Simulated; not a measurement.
```yaml
crystal:
  periodic: [false, false, false]
  atoms:
    - {symbol: Zr, position_ang: [0.520501, 0.001363, -0.002423]}
    - {symbol: C, position_ang: [-1.436067, 0.467057, 1.569591]}
    - {symbol: C, position_ang: [-0.338806, 1.196276, 2.087658]}
    - {symbol: C, position_ang: [0.634374, 0.264668, 2.541803]}
    - {symbol: C, position_ang: [0.130848, -1.040335, 2.313091]}
    - {symbol: C, position_ang: [-1.141401, -0.921962, 1.696248]}
    - {symbol: H, position_ang: [-2.349444, 0.891928, 1.151655]}
    - {symbol: H, position_ang: [-0.233173, 2.280958, 2.101352]}
    - {symbol: H, position_ang: [1.606799, 0.519575, 2.963702]}
    - {symbol: H, position_ang: [0.637951, -1.977947, 2.543362]}
    - {symbol: H, position_ang: [-1.786145, -1.748859, 1.394402]}
    - {symbol: C, position_ang: [0.607425, -0.278266, -2.546304]}
    - {symbol: C, position_ang: [0.115590, 1.031543, -2.320974]}
    - {symbol: C, position_ang: [-1.151481, 0.926333, -1.690793]}
    - {symbol: C, position_ang: [-1.454826, -0.459454, -1.552564]}
    - {symbol: C, position_ang: [-0.367479, -1.200026, -2.075854]}
    - {symbol: H, position_ang: [1.574042, -0.542879, -2.975440]}
    - {symbol: H, position_ang: [0.626831, 1.963958, -2.563004]}
    - {symbol: H, position_ang: [-1.787241, 1.759727, -1.387661]}
    - {symbol: H, position_ang: [-2.367381, -0.874868, -1.123523]}
    - {symbol: H, position_ang: [-0.270009, -2.285585, -2.084116]}
    - {symbol: O, position_ang: [1.778653, 1.548514, 0.107720]}
    - {symbol: H, position_ang: [2.321473, 1.821515, -0.640893]}
    - {symbol: O, position_ang: [1.786884, -1.538021, -0.124301]}
    - {symbol: H, position_ang: [2.342092, -1.805203, 0.617277]}
basis:
  gaussian: {orbitals: def2-TZVP}
magnetization: {spin_polarized: true, initial_magnetization: 2}
hamiltonian: {xc: pbe0, dispersion: d4}
scf: {omitted_lower_state_checks: [starts]}
output: {orbitals: {seedname: orbitals}}
```

```sh
$ dft run in.yaml --threads 4 --pin off --events-out ev --progress --plain --max-ram 6963MiB
```

(1) Does this run fit into the memory that it is given?

Answers

(1) No. It has 484 basis functions, and the program plans for 8 GiB where 7 GiB are given.

Run time: the PBE0-D4/def2-TZVP single point behind this (25 atoms in its input) lasted 15 s of wall time on 4 threads of Arm Neoverse V1. The host was shared with other jobs. The program was a development build.
